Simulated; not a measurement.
All-electron atom: Fr II in [Rn]. Method: scalar-relativistic Kohn-Sham, r2SCAN, spin-polarised, spherical densities, finite nucleus; meta-GGA in the generalised Kohn-Sham scheme; Fermi nuclear charge, rms radius 5.6951 fm; computed with a radial shooting solver on a logarithmic mesh with Libxc functionals.

Normalised radial functions P(r) = r R(r), r in bohr:

| r | 5p |
|---|---|
| 0.0005753 | 0.0016 |
| 0.0007735 | 0.0026 |
| 0.001048 | 0.0043 |
| 0.001409 | 0.0069 |
| 0.00191 | 0.0113 |
| 0.002568 | 0.0182 |
| 0.003481 | 0.0294 |
| 0.004679 | 0.0466 |
| 0.006291 | 0.0727 |
| 0.008527 | 0.1123 |
| 0.01146 | 0.1659 |
| 0.01554 | 0.2355 |
| 0.02089 | 0.3077 |
| 0.02831 | 0.3592 |
| 0.03806 | 0.3410 |
| 0.05117 | 0.2017 |
| 0.06935 | -0.0821 |
| 0.09324 | -0.3934 |
| 0.1264 | -0.4945 |
| 0.1699 | -0.1602 |
| 0.2303 | 0.4643 |
| 0.3096 | 0.7263 |
| 0.4162 | 0.1875 |
| 0.5641 | -0.7971 |
| 0.7584 | -1.2989 |
| 1.028 | -1.0212 |
| 1.382 | -0.4713 |
| 1.873 | -0.1234 |
| 2.518 | -0.0183 |
| 3.385 | -0.0013 |
| 4.588 | 0.0000 |
| 6.168 | 0.0000 |

5p: eigenvalue -151.95 eV, 3 radial nodes at r = 0.0642, 0.184, 0.442 bohr, <r> = 0.848 bohr, 90 % of the charge inside 1.21 bohr.

Time and hardware: the calculation behind this took 0.3 s of wall time on one thread (processor not recorded).
